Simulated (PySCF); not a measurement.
Intended: F₂Ga, charge +1, singlet, at a GFN2-xTB geometry (such geometries of metal compounds can be far from the true shape), PySCF with R2SCAN/STO-3G.

Here is a job for PySCF.
```python
from pyscf import gto, scf, dft

mol = gto.M(
    atom='''
Ga    0.00000000    0.00000000    0.00000000
F    -0,00000000   -0.00000000   -1.76055987
F     0.00000000    0.00000000    1.76055987
''',
    basis='sto-3g',
    charge=1,
    spin=0,
    verbose=4,
)

mf = dft.RKS(mol)
mf.xc = 'r2scan'
mf.kernel()
```

Output, abridged:

```
PySCF version 2.14.0

[INPUT] verbose = 4
[INPUT] num. atoms = 3
[INPUT] num. electrons = 48
[INPUT] charge = 1
[INPUT] spin (= nelec alpha-beta = 2S) = 0
[INPUT] symmetry False subgroup None
[INPUT] Mole.unit = angstrom
[INPUT] Symbol           X                Y                Z      unit          X                Y                Z       unit  Magmom
[INPUT]  1 Ga     0.000000000000   0.000000000000   0.000000000000 AA    0.000000000000   0.000000000000   0.000000000000 Bohr   0.0
[INPUT]  2 F      0.000000000000   0.000000000000   0.000000000000 AA    0.000000000000   0.000000000000   0.000000000000 Bohr   0.0
[INPUT]  3 F      0.000000000000   0.000000000000   1.760559870000 AA    0.000000000000   0.000000000000   3.326975980200 Bohr   0.0

WARN: Atoms [0 1] have the same coordinates

WARN: Atoms [1 0] have the same coordinates

Traceback (most recent call last):
  File "input.py", line 3, in <module>
  File "site-packages/pyscf/gto/mole.py", line 119, in M
  File "site-packages/pyscf/gto/mole.py", line 2624, in build
  File "site-packages/pyscf/gto/mole.py", line 2854, in dump_input
  File "site-packages/pyscf/gto/mole.py", line 2440, in enuc
  File "site-packages/pyscf/gto/mole.py", line 1545, in classical_coulomb_energy
RuntimeError: Ill geometry
```

Task: What went wrong, and how is it mended?

Result: A coordinate of atom 2 has a decimal comma. The program stops before any SCF cycle: `RuntimeError: Ill geometry`. Mend: use a decimal point.
```diff
     atom='''
-Ga    0.00000000    0.00000000    0.00000000
-F    -0,00000000   -0.00000000   -1.76055987
-F     0.00000000    0.00000000    1.76055987
+Ga    0.000000    0.000000    0.000000
+F    -0.000000   -0.000000   -1.760560
+F     0.000000    0.000000    1.760560
 ''',
```
The mended run converges to -2098.83894 Eh.
